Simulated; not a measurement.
Input (PBE/def2-TZVPD):

Input:
```yaml
crystal:
  periodic: [false, false, false]
  atoms:
    - {symbol: Ga, position_ang: [-0.00000000, -0.00000000, -0.87130525]}
    - {symbol: Cl, position_ang: [0.00000000, 0.00000000, 1.58885075]}
basis:
  gaussian:
    orbitals: def2-TZVPD
hamiltonian:
  xc: {name: PBE}
total_charge: -1
magnetization: {spin_polarized: true, initial_magnetization: 1}
output: {forces: true}
```

Output:

```
Functional definition: PBE
integrals: 0.03 GiB planned
656 factors; their error is unknown
mean field: 0.28 GiB planned
mean field evaluation 1: about -64882.5195 eV, gradient 3.8e1 eV
mean field evaluation 2: about -64870.5522 eV, gradient 5.9e1 eV
mean field evaluation 4: about -64889.6367 eV, gradient 8.2e0 eV
mean field evaluation 8: about -64889.9504 eV, gradient 2.1e-2 eV
mean field evaluation 16: about -64889.8591 eV, gradient 2.4e0 eV
mean field evaluation 32: about -64888.7921 eV, gradient 3.0e-3 eV
mean field evaluation 64: about -64889.9296 eV, gradient 5.3e-5 eV
mean field -64889.92962190 eV, -2384.6609296307 hartree, gradient 5.3e-5 eV, S^2 0.752791; 5 other end points of the search recorded, 0 dependent functions left out
the calculation of the forces begins
reference -64889.92965538 eV, -2384.6609308613 hartree; 25, 24 occupied and 75, 76 virtual orbitals, 656 factors
Total energy: -64889.92965538 eV, -2384.6609308613 hartree
Atom 0 at    -0.000000    -0.000000    -0.871305 Å, force     0.000000    -0.000000     0.149572 eV/Å
Atom 1 at     0.000000     0.000000     1.588851 Å, force    -0.000000     0.000000    -0.149572 eV/Å
Dipole moment:     0.000000    -0.000000    -0.138644 e Å
```
